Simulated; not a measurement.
The gradient vanishes at this geometry of WH5.

```xyz
6

W      0.0000     0.0000     0.6034
H      1.5211     0.0000    -0.1207
H      0.4700     1.4466    -0.1207
H     -1.2306     0.8941    -0.1207
H     -1.2306    -0.8941    -0.1207
H      0.4700    -1.4466    -0.1207
```
Charge 0, spin multiplicity 2.

Problem. Is this stationary point a minimum or a saddle point for PBE/def2-TZVP with def2 ECPs, unrestricted as run? Give the evidence from the Hessian.

Solution. Minimum. Modes (cm⁻¹): 570, 570, 861, 861, 929, 1054 (the lowest ones). Another start of this set ends 31.76 kJ/mol lower at this level (five-coordinate with largest angles of 122° and 121°; that end against this one: sorted bond angles differing by up to 40°; C2v). At this point <S²> = 0.76.  Spin–orbit coupling is left out, which matters for heavy atoms. The multiplicity was held at 2; other spin states were not compared, and one may lie lower.
